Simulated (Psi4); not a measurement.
Intended: H$_{4}$Si$_{2}$, triplet, geometry from GFN2-xTB (the spin is typed, not shown lowest), MP2/6-31G* in Psi4 1.11.

Here is a job for Psi4.
```
memory 2 GB

molecule mol {
0 3
Si    0.01921758    1.02177692    0.66747900
H    -0.43006669    2.36503207    0.26011259
Si    0.00702078   -0.89416620   -0.51957417
H     0.37238843   -0.88844380   -1.07286204
H    -1.32097621   -1.35750819   -0.95874128
H     0.56475699   -1.91262422    0.37706385
}

set {
  basis 6-31g*
  reference uhf
}

energy('mp2')
print_variables()
```

Output, abridged:

```
    SCF Algorithm Type (re)set to DF.

   => Loading Basis Set <=

    Name: 6-31G*
    Role: ORBITAL
    Keyword: BASIS

         ---------------------------------------------------------
                                   SCF
               by Justin Turney, Rob Parrish, Andy Simmonett
                          and Daniel G. A. Smith
                              UHF Reference
         ---------------------------------------------------------

  ==> Geometry <==

    Molecular point group: c1
    Full point group: C1

    Geometry (in Angstrom), charge = 0, multiplicity = 3:

       Center              X                  Y                   Z               Mass
    ------------   -----------------  -----------------  -----------------  -----------------
         SI           0.020654561975     0.992393364840     0.621924656932    27.976926534650
         H           -0.428629708025     2.335648514840     0.214558246932     1.007825032230
         SI           0.008457761975    -0.923549755160    -0.565128513068    27.976926534650
         H            0.373825411975    -0.917827355160    -1.118416383068     1.007825032230
         H           -1.319539228025    -1.386891745160    -1.004295623068     1.007825032230
         H            0.566193971975    -1.942007775160     0.331509506932     1.007825032230

  Running in c1 symmetry.

  Rotational constants: A =      3.15698  B =      0.20019  C =      0.19450 [cm^-1]
  Rotational constants: A =  94643.91373  B =   6001.57863  C =   5830.85143 [MHz]
  Nuclear repulsion =   83.347529607035810

  Charge       = 0
  Multiplicity = 3
  Electrons    = 32
  Nalpha       = 17
  Nbeta        = 15

  ==> Algorithm <==

  SCF Algorithm Type is DF.
  DIIS enabled.
  MOM disabled.
  Fractional occupation disabled.
  Guess Type is SAD.
  Energy threshold   = 1.00e-08
  Density threshold  = 1.00e-08
  Integral threshold = 1.00e-12

  ==> Primary Basis <==

  Basis Set: 6-31G*
    Blend: 6-31G*
    Number of shells: 24
    Number of basis functions: 46
    Number of Cartesian functions: 46
    Spherical Harmonics?: false
    Max angular momentum: 2

   => Loading Basis Set <=

    Name: (6-31G* AUX)
    Role: JKFIT
    Keyword: DF_BASIS_SCF

  ==> Integral Setup <==

  SCF_SUBTYPE=INCORE selected. In-core MEM_DF algorithm will be used.
  Using in-core AOs.

  ==> MemDFJK: Density-Fitted J/K Matrices <==

    J tasked:                   Yes
    K tasked:                   Yes
    wK tasked:                   No
[...]
  @DF-UHF Final Energy:  -579.02407736176167
    Total Energy =                       -579.0240773617617833
[...]
 Magnitude           :                                                    0.2326324

 ------------------------------------------------------------------------------------

  //>>>>>>>>>>>>>>>>>>>>>>>>>>>>>>>>>>>//
  //               DFMP2               //
  //<<<<<<<<<<<<<<<<<<<<<<<<<<<<<<<<<<<//

   => Loading Basis Set <=

    Name: (6-31G* AUX)
    Role: RIFIT
    Keyword: DF_BASIS_MP2

	 --------------------------------------------------------
	                          DF-MP2
	      2nd-Order Density-Fitted Moller-Plesset Theory

	        Rob Parrish, Justin Turney, Andy Simmonett,
	           Ed Hohenstein, and C. David Sherrill
	 --------------------------------------------------------

	 --------------------------------------------------------
	                 NBF =    46, NAUX =   208
	 --------------------------------------------------------
	   CLASS    FOCC     OCC    AOCC    AVIR     VIR    FVIR
	   ALPHA       0      17      17      29      29       0
	    BETA       0      15      15      31      31       0
	 --------------------------------------------------------

	-----------------------------------------------------------
	 ==================> DF-MP2 Energies <====================
	-----------------------------------------------------------
	 Reference Energy          =    -579.0240773617616696 [Eh]
	 Singles Energy            =      -0.0000000000000000 [Eh]
	 Same-Spin Energy          =      -0.0317395994497328 [Eh]
	 Opposite-Spin Energy      =      -0.1242726939670577 [Eh]
	 Correlation Energy        =      -0.1560122934167905 [Eh]
	 Total Energy              =    -579.1800896551784490 [Eh]
	-----------------------------------------------------------
	 ================> DF-SCS-MP2 Energies <==================
	-----------------------------------------------------------
	 SCS Same-Spin Scale       =       0.3333333333333333 [-]
	 SCS Opposite-Spin Scale   =       1.2000000000000000 [-]
	 SCS Same-Spin Energy      =      -0.0105798664832443 [Eh]
	 SCS Opposite-Spin Energy  =      -0.1491272327604692 [Eh]
	 SCS Correlation Energy    =      -0.1597070992437135 [Eh]
	 SCS Total Energy          =    -579.1837844610054162 [Eh]
	-----------------------------------------------------------

  Variable Map:
  ----------------------------------------------------------------------------
[...]
  Array Variable Map:
  ----------------------------------------------------------------------------
[...]
[...]
```

Why isn't this the intended calculation, and what should change?

Atom 4 was placed far too close to atom 3. The run ends without an error, but with the wrong result: -579.18009 Eh against -580.23345 Eh for the correct input (661.0 kcal/mol). Signs: nuclear repulsion 83.35 Eh in place of 76.53 Eh; MP2 correlation energy -0.1560 Eh in place of -0.1519 Eh. Mend: move it back to a bonding distance.
```diff
 0 3
-Si    0.01921758    1.02177692    0.66747900
-H    -0.43006669    2.36503207    0.26011259
-Si    0.00702078   -0.89416620   -0.51957417
-H     0.37238843   -0.88844380   -1.07286204
-H    -1.32097621   -1.35750819   -0.95874128
-H     0.56475699   -1.91262422    0.37706385
+Si    0.019218    1.021777    0.667479
+H    -0.430067    2.365032    0.260113
+Si    0.007021   -0.894166   -0.519574
+H     0.818949   -0.881450   -1.749103
+H    -1.320976   -1.357508   -0.958741
+H     0.564757   -1.912624    0.377064
 }
```
